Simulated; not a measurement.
Ra+, configuration [Rn] 7p1 (not the ground configuration).

All-electron calculation, Dirac Kohn-Sham, LDA (Slater exchange, Perdew-Wang correlation), spin-unpolarised, spherical densities, finite nucleus; open shells fill j = l - 1/2 first; Fermi nuclear charge, rms radius 5.7211 fm. Program: a radial shooting solver on a logarithmic mesh with Libxc functionals.

Energy parts (Ry):
| part | energy |
|---|---|
| total | -50051.1542 |
| kinetic | 59869.0860 |
| electron-nucleus | -127919.8889 |
| Hartree | 18856.4322 |
| exchange-correlation | -856.7835 |

Orbitals (lengths in bohr, moments of r in powers of bohr; r(90%) holds 90 % of the orbital's charge):
orbital	occ.	eigenvalue (Ry)	r(90%)	small-component weight
1s1/2	2	-7631.280	0.0269	1.15e-01
2s1/2	2	-1401.674	0.0954	2.68e-02
2p1/2	2	-1351.064	0.0829	2.70e-02
2p3/2	4	-1125.294	0.0957	2.32e-02
3s1/2	2	-347.9743	0.232	9.13e-03
3p1/2	2	-324.7006	0.224	9.10e-03
3p3/2	4	-273.3206	0.248	7.99e-03
3d3/2	4	-235.3103	0.223	7.88e-03
3d5/2	6	-224.6449	0.229	7.60e-03
4s1/2	2	-85.65112	0.493	3.25e-03
4p1/2	2	-75.27127	0.498	3.16e-03
4p3/2	4	-62.17186	0.548	2.73e-03
4d3/2	4	-45.31583	0.561	2.52e-03
4d5/2	6	-42.88146	0.577	2.41e-03
4f5/2	6	-20.79246	0.602	2.07e-03
4f7/2	8	-20.18712	0.610	2.03e-03
5s1/2	2	-18.22080	1.04	9.89e-04
5p1/2	2	-14.34209	1.10	8.99e-04
5p3/2	4	-11.44764	1.21	7.56e-04
5d3/2	4	-5.80203	1.44	5.69e-04
5d5/2	6	-5.39180	1.48	5.37e-04
6s1/2	2	-3.05744	2.39	2.19e-04
6p1/2	2	-2.02386	2.75	1.69e-04
6p3/2	4	-1.59816	3.12	1.32e-04
7p1/2	1	-0.42697	7.42	2.35e-05
7p3/2	0	-0.37575	8.12	1.99e-05

The highest occupied level is 7p1/2 at -5.809 eV. The density falls to 0.001 e/bohr^3 at r = 4.83 bohr. Summed over all electrons, <r^2> = 88.12 bohr^2, which gives a Langevin (diamagnetic) susceptibility term of -69.8 x 10^-6 cm^3/mol.

Cost: the calculation behind this took 0.21 s on one thread (processor not recorded).
